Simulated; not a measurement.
# Molecular dynamics of BBrClH3O

The input (input.yaml):

```yaml
crystal:
  periodic: [false, false, false]
  atoms:
    - { symbol: B, position_ang: [0.110523, 0.081015, 0.134131] }
    - { symbol: O, position_ang: [-0.004089, -0.075639, 1.614863] }
    - { symbol: H, position_ang: [-0.941662, -0.222006, 1.856154] }
    - { symbol: Cl, position_ang: [1.621191, -0.528896, -0.539348] }
    - { symbol: H, position_ang: [-0.910583, 0.051988, -0.512798] }
    - { symbol: Br, position_ang: [0.363306, 2.474778, 0.596841] }
    - { symbol: H, position_ang: [0.183013, 1.19276, 1.654956] }
basis:
  gaussian: { orbitals: def2-SVP }
hamiltonian:
  xc: pbe
md:
  timestep: 0.5
  n_steps: 200
  ensemble: nve
  temperature: 300.0
  initial_velocities: maxwell_boltzmann
  seed: 3019
```

Command:

```bash
$ dft run input.yaml --threads 2 --pin off --max-ram 3072MiB --backend cpu --events-out ev --progress --plain --runs-dir out
```

It starts at the highest image of a converged band, a first-order saddle point between two minima.

Output, in part (one step line in 3, the closing report, with atoms numbered from 0):

```
md step     0: t =     0.00 fs  T =   300.0 K  F+E_penalty+E_count = -85309.35591348 eV  E_kin = 0.193890 eV  conserved = -85309.16202348 eV  (26 SCF iters)
md step     3: t =     1.50 fs  T =   263.4 K  F+E_penalty+E_count = -85309.33176845 eV  E_kin = 0.170242 eV  conserved = -85309.16152621 eV  (30 SCF iters)
md step     6: t =     3.00 fs  T =   230.1 K  F+E_penalty+E_count = -85309.31016806 eV  E_kin = 0.148724 eV  conserved = -85309.16144377 eV  (30 SCF iters)
md step     9: t =     4.50 fs  T =   220.7 K  F+E_penalty+E_count = -85309.30436892 eV  E_kin = 0.142645 eV  conserved = -85309.16172420 eV  (29 SCF iters)
md step    12: t =     6.00 fs  T =   191.5 K  F+E_penalty+E_count = -85309.28523394 eV  E_kin = 0.123741 eV  conserved = -85309.16149256 eV  (30 SCF iters)
md step    15: t =     7.50 fs  T =   174.5 K  F+E_penalty+E_count = -85309.27429226 eV  E_kin = 0.112764 eV  conserved = -85309.16152813 eV  (30 SCF iters)
md step    18: t =     9.00 fs  T =   166.4 K  F+E_penalty+E_count = -85309.26923437 eV  E_kin = 0.107548 eV  conserved = -85309.16168615 eV  (30 SCF iters)
md step    21: t =    10.50 fs  T =   150.1 K  F+E_penalty+E_count = -85309.25834397 eV  E_kin = 0.096989 eV  conserved = -85309.16135533 eV  (30 SCF iters)
md step    24: t =    12.00 fs  T =   175.2 K  F+E_penalty+E_count = -85309.27481530 eV  E_kin = 0.113202 eV  conserved = -85309.16161288 eV  (30 SCF iters)
md step    27: t =    13.50 fs  T =   198.2 K  F+E_penalty+E_count = -85309.29000955 eV  E_kin = 0.128123 eV  conserved = -85309.16188654 eV  (30 SCF iters)
md step    30: t =    15.00 fs  T =   175.8 K  F+E_penalty+E_count = -85309.27493689 eV  E_kin = 0.113600 eV  conserved = -85309.16133641 eV  (28 SCF iters)
md step    33: t =    16.50 fs  T =   197.7 K  F+E_penalty+E_count = -85309.28905081 eV  E_kin = 0.127741 eV  conserved = -85309.16130956 eV  (28 SCF iters)
md step    36: t =    18.00 fs  T =   269.8 K  F+E_penalty+E_count = -85309.33617250 eV  E_kin = 0.174359 eV  conserved = -85309.16181383 eV  (28 SCF iters)
md step    39: t =    19.50 fs  T =   310.9 K  F+E_penalty+E_count = -85309.36254449 eV  E_kin = 0.200914 eV  conserved = -85309.16163039 eV  (28 SCF iters)
md step    42: t =    21.00 fs  T =   342.1 K  F+E_penalty+E_count = -85309.38274938 eV  E_kin = 0.221120 eV  conserved = -85309.16162922 eV  (28 SCF iters)
md step    45: t =    22.50 fs  T =   368.8 K  F+E_penalty+E_count = -85309.40004250 eV  E_kin = 0.238338 eV  conserved = -85309.16170450 eV  (29 SCF iters)
md step    48: t =    24.00 fs  T =   383.5 K  F+E_penalty+E_count = -85309.40925590 eV  E_kin = 0.247865 eV  conserved = -85309.16139080 eV  (27 SCF iters)
md step    51: t =    25.50 fs  T =   433.9 K  F+E_penalty+E_count = -85309.44202497 eV  E_kin = 0.280420 eV  conserved = -85309.16160526 eV  (27 SCF iters)
md step    54: t =    27.00 fs  T =   480.5 K  F+E_penalty+E_count = -85309.47249718 eV  E_kin = 0.310536 eV  conserved = -85309.16196142 eV  (27 SCF iters)
md step    57: t =    28.50 fs  T =   471.2 K  F+E_penalty+E_count = -85309.46598257 eV  E_kin = 0.304514 eV  conserved = -85309.16146824 eV  (27 SCF iters)
md step    60: t =    30.00 fs  T =   486.2 K  F+E_penalty+E_count = -85309.47572591 eV  E_kin = 0.314262 eV  conserved = -85309.16146392 eV  (27 SCF iters)
md step    63: t =    31.50 fs  T =   533.5 K  F+E_penalty+E_count = -85309.50657530 eV  E_kin = 0.344804 eV  conserved = -85309.16177100 eV  (28 SCF iters)
md step    66: t =    33.00 fs  T =   560.2 K  F+E_penalty+E_count = -85309.52368840 eV  E_kin = 0.362081 eV  conserved = -85309.16160745 eV  (27 SCF iters)
md step    69: t =    34.50 fs  T =   589.0 K  F+E_penalty+E_count = -85309.54227250 eV  E_kin = 0.380653 eV  conserved = -85309.16161986 eV  (27 SCF iters)
md step    72: t =    36.00 fs  T =   620.4 K  F+E_penalty+E_count = -85309.56268174 eV  E_kin = 0.400952 eV  conserved = -85309.16172951 eV  (27 SCF iters)
md step    75: t =    37.50 fs  T =   648.3 K  F+E_penalty+E_count = -85309.58034038 eV  E_kin = 0.418966 eV  conserved = -85309.16137459 eV  (28 SCF iters)
md step    78: t =    39.00 fs  T =   722.7 K  F+E_penalty+E_count = -85309.62880126 eV  E_kin = 0.467075 eV  conserved = -85309.16172670 eV  (28 SCF iters)
md step    81: t =    40.50 fs  T =   785.3 K  F+E_penalty+E_count = -85309.66948765 eV  E_kin = 0.507536 eV  conserved = -85309.16195118 eV  (28 SCF iters)
md step    84: t =    42.00 fs  T =   793.7 K  F+E_penalty+E_count = -85309.67447860 eV  E_kin = 0.512986 eV  conserved = -85309.16149256 eV  (28 SCF iters)
md step    87: t =    43.50 fs  T =   821.0 K  F+E_penalty+E_count = -85309.69212243 eV  E_kin = 0.530595 eV  conserved = -85309.16152716 eV  (27 SCF iters)
md step    90: t =    45.00 fs  T =   859.6 K  F+E_penalty+E_count = -85309.71750503 eV  E_kin = 0.555578 eV  conserved = -85309.16192717 eV  (28 SCF iters)
md step    93: t =    46.50 fs  T =   849.2 K  F+E_penalty+E_count = -85309.71046121 eV  E_kin = 0.548841 eV  conserved = -85309.16162020 eV  (27 SCF iters)
md step    96: t =    48.00 fs  T =   832.5 K  F+E_penalty+E_count = -85309.69974469 eV  E_kin = 0.538070 eV  conserved = -85309.16167513 eV  (26 SCF iters)
md step    99: t =    49.50 fs  T =   812.3 K  F+E_penalty+E_count = -85309.68665538 eV  E_kin = 0.524994 eV  conserved = -85309.16166125 eV  (28 SCF iters)
md step   102: t =    51.00 fs  T =   793.6 K  F+E_penalty+E_count = -85309.67433451 eV  E_kin = 0.512933 eV  conserved = -85309.16140133 eV  (27 SCF iters)
md step   105: t =    52.50 fs  T =   815.4 K  F+E_penalty+E_count = -85309.68865912 eV  E_kin = 0.526968 eV  conserved = -85309.16169159 eV  (27 SCF iters)
md step   108: t =    54.00 fs  T =   824.1 K  F+E_penalty+E_count = -85309.69450438 eV  E_kin = 0.532584 eV  conserved = -85309.16192067 eV  (27 SCF iters)
md step   111: t =    55.50 fs  T =   790.4 K  F+E_penalty+E_count = -85309.67215976 eV  E_kin = 0.510849 eV  conserved = -85309.16131067 eV  (27 SCF iters)
md step   114: t =    57.00 fs  T =   807.2 K  F+E_penalty+E_count = -85309.68326199 eV  E_kin = 0.521695 eV  conserved = -85309.16156664 eV  (28 SCF iters)
md step   117: t =    58.50 fs  T =   839.6 K  F+E_penalty+E_count = -85309.70447312 eV  E_kin = 0.542607 eV  conserved = -85309.16186603 eV  (27 SCF iters)
md step   120: t =    60.00 fs  T =   833.2 K  F+E_penalty+E_count = -85309.70001221 eV  E_kin = 0.538470 eV  conserved = -85309.16154233 eV  (28 SCF iters)
md step   123: t =    61.50 fs  T =   839.9 K  F+E_penalty+E_count = -85309.70433763 eV  E_kin = 0.542809 eV  conserved = -85309.16152870 eV  (27 SCF iters)
md step   126: t =    63.00 fs  T =   865.9 K  F+E_penalty+E_count = -85309.72132150 eV  E_kin = 0.559644 eV  conserved = -85309.16167724 eV  (26 SCF iters)
md step   129: t =    64.50 fs  T =   897.5 K  F+E_penalty+E_count = -85309.74142211 eV  E_kin = 0.580031 eV  conserved = -85309.16139099 eV  (26 SCF iters)
md step   132: t =    66.00 fs  T =   963.3 K  F+E_penalty+E_count = -85309.78445708 eV  E_kin = 0.622560 eV  conserved = -85309.16189736 eV  (27 SCF iters)
md step   135: t =    67.50 fs  T =   986.4 K  F+E_penalty+E_count = -85309.79935911 eV  E_kin = 0.637538 eV  conserved = -85309.16182096 eV  (28 SCF iters)
md step   138: t =    69.00 fs  T =   977.3 K  F+E_penalty+E_count = -85309.79298086 eV  E_kin = 0.631643 eV  conserved = -85309.16133804 eV  (28 SCF iters)
md step   141: t =    70.50 fs  T =  1016.5 K  F+E_penalty+E_count = -85309.81866915 eV  E_kin = 0.656980 eV  conserved = -85309.16168876 eV  (27 SCF iters)
md step   144: t =    72.00 fs  T =  1044.0 K  F+E_penalty+E_count = -85309.83674103 eV  E_kin = 0.674726 eV  conserved = -85309.16201532 eV  (28 SCF iters)
md step   147: t =    73.50 fs  T =  1008.8 K  F+E_penalty+E_count = -85309.81347945 eV  E_kin = 0.651992 eV  conserved = -85309.16148750 eV  (28 SCF iters)
md step   150: t =    75.00 fs  T =   987.0 K  F+E_penalty+E_count = -85309.79956452 eV  E_kin = 0.637925 eV  conserved = -85309.16163913 eV  (29 SCF iters)
md step   153: t =    76.50 fs  T =   971.8 K  F+E_penalty+E_count = -85309.78965529 eV  E_kin = 0.628073 eV  conserved = -85309.16158190 eV  (27 SCF iters)
md step   156: t =    78.00 fs  T =   970.1 K  F+E_penalty+E_count = -85309.78844295 eV  E_kin = 0.626979 eV  conserved = -85309.16146370 eV  (28 SCF iters)
md step   159: t =    79.50 fs  T =   995.0 K  F+E_penalty+E_count = -85309.80491587 eV  E_kin = 0.643083 eV  conserved = -85309.16183255 eV  (27 SCF iters)
md step   162: t =    81.00 fs  T =   985.1 K  F+E_penalty+E_count = -85309.79838113 eV  E_kin = 0.636646 eV  conserved = -85309.16173556 eV  (27 SCF iters)
md step   165: t =    82.50 fs  T =   966.8 K  F+E_penalty+E_count = -85309.78601781 eV  E_kin = 0.624828 eV  conserved = -85309.16119018 eV  (28 SCF iters)
md step   168: t =    84.00 fs  T =  1019.4 K  F+E_penalty+E_count = -85309.82068008 eV  E_kin = 0.658859 eV  conserved = -85309.16182117 eV  (28 SCF iters)
md step   171: t =    85.50 fs  T =  1047.5 K  F+E_penalty+E_count = -85309.83887643 eV  E_kin = 0.676993 eV  conserved = -85309.16188371 eV  (27 SCF iters)
md step   174: t =    87.00 fs  T =  1033.2 K  F+E_penalty+E_count = -85309.82914743 eV  E_kin = 0.667755 eV  conserved = -85309.16139270 eV  (28 SCF iters)
md step   177: t =    88.50 fs  T =  1058.6 K  F+E_penalty+E_count = -85309.84571327 eV  E_kin = 0.684148 eV  conserved = -85309.16156484 eV  (27 SCF iters)
md step   180: t =    90.00 fs  T =  1099.1 K  F+E_penalty+E_count = -85309.87214312 eV  E_kin = 0.710377 eV  conserved = -85309.16176620 eV  (27 SCF iters)
md step   183: t =    91.50 fs  T =  1121.9 K  F+E_penalty+E_count = -85309.88667447 eV  E_kin = 0.725100 eV  conserved = -85309.16157413 eV  (28 SCF iters)
md step   186: t =    93.00 fs  T =  1139.3 K  F+E_penalty+E_count = -85309.89831365 eV  E_kin = 0.736333 eV  conserved = -85309.16198054 eV  (28 SCF iters)
md step   189: t =    94.50 fs  T =  1099.4 K  F+E_penalty+E_count = -85309.87210764 eV  E_kin = 0.710527 eV  conserved = -85309.16158053 eV  (28 SCF iters)
md step   192: t =    96.00 fs  T =  1068.6 K  F+E_penalty+E_count = -85309.85194287 eV  E_kin = 0.690664 eV  conserved = -85309.16127899 eV  (27 SCF iters)
md step   195: t =    97.50 fs  T =  1095.8 K  F+E_penalty+E_count = -85309.87013965 eV  E_kin = 0.708240 eV  conserved = -85309.16189993 eV  (26 SCF iters)
md step   198: t =    99.00 fs  T =  1080.0 K  F+E_penalty+E_count = -85309.85984211 eV  E_kin = 0.698003 eV  conserved = -85309.16183873 eV  (27 SCF iters)
md step   200: t =   100.00 fs  T =  1044.4 K  F+E_penalty+E_count = -85309.83632801 eV  E_kin = 0.675012 eV  conserved = -85309.16131605 eV  (25 SCF iters)
Total energy: -85309.83636204 eV, -3135.0786612209 hartree
Atom 0 at    -0.117027    -0.851041     0.265821 Å, force     1.248819    -0.436610     1.607811 eV/Å
Atom 1 at    -0.124576    -1.203816     1.601847 Å, force     1.431934     0.675655    -1.521077 eV/Å
Atom 2 at    -0.940199    -1.457592     2.015517 Å, force    -1.256895    -0.245389     0.187836 eV/Å
Atom 3 at     1.514094    -0.447222    -0.398917 Å, force    -0.849934    -0.298626     0.158236 eV/Å
Atom 4 at    -1.082138    -0.862713    -0.421426 Å, force    -0.520056     0.107172    -0.470093 eV/Å
Atom 5 at     0.451280     2.787648     0.522437 Å, force     0.278784     0.441742     0.207935 eV/Å
Atom 6 at     1.498547     3.571531     1.157786 Å, force    -0.332652    -0.243945    -0.170648 eV/Å
Dipole moment:    -0.292747     0.001799     0.305836 e Å
```

All steps were run. The conserved energy stayed within 0.12 meV per atom of its start (net change 0.1 meV per atom), so the integration is sound. The kinetic energy rose, since the run started high on the potential surface and went downhill. It ends in pieces (BClH2O + BrH), so much of that is their flight and rotation, not heat. A run of 0.1 ps of so small a system gives no equilibrium averages. The orbitals stay closed-shell, which can raise the energy where a bond breaks towards radicals; this wasn't checked here.

Between its relaxed ends the band would form B1–Br6, O2–H7 and break Br6–H7. These pairs go: B1–Br6 2.45 → 3.69 Å, O2–H7 1.28 → 5.06 Å, Br6–H7 1.67 → 1.45 Å. In the last frame they stand as before the step (other bonds may differ from the relaxed reactants and products). It ends as BClH2O + BrH. Pairs count as bonded within 1.25 times the sum of covalent radii (0.12 Å more for H–H).

Last frame:

```xyz
7
Properties=species:S:1:pos:R:3
B -0.117 -0.851 0.266
O -0.125 -1.204 1.602
H -0.940 -1.458 2.015
Cl 1.514 -0.447 -0.399
H -1.082 -0.863 -0.421
Br 0.451 2.788 0.522
H 1.498 3.571 1.158
```

Run time: 4.9 min on 2 threads of Arm Neoverse V1, with other jobs on the host, peak memory 0.14 GiB.
